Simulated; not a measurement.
`CCOC=O` + H₂Se → `O=C[SeH]` + ethanol  (substitution at a C–O bond)

Gas-phase electronic energies from the program, PBE0-D4/def2-TZVP geometries. CBS: MP2 limit from def2 TZ/QZ plus the TZ coupled-cluster correction, frozen cores. Functionals use def2-TZVPP. B3LYP here is the variant with VWN-RPA as its local correlation; programs differ in this. For Se outer-core shells are correlated without core-valence functions, which leaves a few kJ/mol of doubt a bond. Scalar relativity is left out up to krypton. Each species was taken in one conformer, which may not be the lowest.

(1) Is it downhill or uphill in electronic energy at CCSD(T)/CBS, and by how much? (An estimate is asked.)

(2) What do these levels give: PBE-D4, B3LYP-D4, ωB97X-V, B2PLYP, PBE, r2SCAN, PBE0, MP2/def2-TZVPP, CCSD/def2-TZVPP, HF/def2-QZVPP, MP2/def2-QZVPP, SCS-MP2/def2-QZVPP? (Estimate.)

Largest T1 diagnostic among the species: 0.015.

Results:

(1) The calculation gave: Uphill: ΔE = +12.5 kcal/mol.

(2) The program gave: PBE-D4 10.3, B3LYP-D4 12.0, ωB97X-V 14.7, B2PLYP 12.3, PBE 10.0, r2SCAN 12.1, PBE0 12.1, MP2/def2-TZVPP 12.6, CCSD/def2-TZVPP 13.6, HF/def2-QZVPP 16.6, MP2/def2-QZVPP 12.2, SCS-MP2/def2-QZVPP 12.3 kcal/mol.

In def2-TZVPP, CCSD(T) changes the Hartree–Fock value by −3.5 kcal/mol (the triples alone add −0.4 kcal/mol) and MP2 changes it by −4.2 kcal/mol. From PBE to PBE0 (25 % exact exchange), in def2-TZVPP and without D4, ΔE moves by +2.1 kcal/mol.

Wall-clock times of runs on species here (3 to 11 atoms): PBE-D4/def2-TZVPP single point (4 runs), 0.8 to 2.5 s each on 2 to 4 threads; PBE0-D4/def2-TZVP vibrational analysis (3 runs), 4.5 to 69 s each on 2 threads. They ran on various AMD EPYC and Arm Neoverse processors (where recorded). Some hosts were shared with other jobs. The program was a development build.
